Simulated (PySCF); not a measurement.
Isomers of C4H8Si.

All values: CAM-B3LYP/def2-SVPD (PySCF) at GFN2-xTB geometries, gas phase, one conformer each. Core orbitals are frozen in the response; Δα² is half the sum of the squared differences of the principal polarisabilities.

(1) Rank by polarisability anisotropy Δα, highest first.
A. `[CH:1]#[C:2][SiH2:3][CH2:4][CH3:5]` with C2–Si3–C4–C5 59°
B. `CC#C[SiH2]C`
C. `[CH2:1]=[CH:2][SiH:3]1[CH2:4][CH2:5]1` with C1–C2–Si3–C4 -26°

(2) Rank by HOMO–LUMO gap, lowest first.
A. `[SiH3:1][CH2:2][C:3]1=[CH:4][CH2:5]1` with Si1–C2–C3–C4 -102°
B. `[CH2:1]=[CH:2][SiH:3]1[CH2:4][CH2:5]1` with C1–C2–Si3–C4 -26°
C. `CC#C[SiH2]C`
D. `[CH2:1]=[CH:2][C@H:3]1[CH2:4][SiH2:5]1` with C1–C2–C3–C4 -22°
E. `[CH:1]#[C:2][SiH2:3][CH2:4][CH3:5]` with C2–Si3–C4–C5 59°

Results:

(1) B (5.99 Å³), C (3.74 Å³), A (3.47 Å³).

(2) B (8.01 eV), D (8.22 eV), A (9.09 eV), C (9.99 eV), E (10.34 eV).

All values together:

| SMILES | μ (D) | HOMO (eV) | LUMO (eV) | α (Å³) | Δα (Å³) |
| --- | --- | --- | --- | --- | --- |
| CC#C[SiH2]C | 1.14 | -8.89 | 1.10 | 11.19 | 5.99 |
| C=C[C@H]1C[SiH2]1 | 0.88 | -7.51 | 0.71 | 11.27 | 3.91 |
| [SiH3]CC1=CC1 | 0.87 | -7.98 | 1.12 | 10.82 | 3.55 |
| C#C[SiH2]CC | 0.62 | -9.37 | 0.97 | 10.73 | 3.47 |
| C=C[SiH]1CC1 | 0.65 | -7.73 | 0.28 | 11.05 | 3.74 |

Conformers: `[CH2:1]=[CH:2][C@H:3]1[CH2:4][SiH2:5]1` with C1–C2–C3–C4 -22°; `[SiH3:1][CH2:2][C:3]1=[CH:4][CH2:5]1` with Si1–C2–C3–C4 -102°; `[CH:1]#[C:2][SiH2:3][CH2:4][CH3:5]` with C2–Si3–C4–C5 59°; `[CH2:1]=[CH:2][SiH:3]1[CH2:4][CH2:5]1` with C1–C2–Si3–C4 -26°.

Time and hardware: 5 timed runs behind this (TDDFT CAM-B3LYP/def2-SVPD; inputs of 13 atoms) took 18 to 29 s of wall time each (median 21 s), on one thread of various Arm Neoverse and Intel Xeon processors. The hosts were shared with other jobs, which can slow a run.
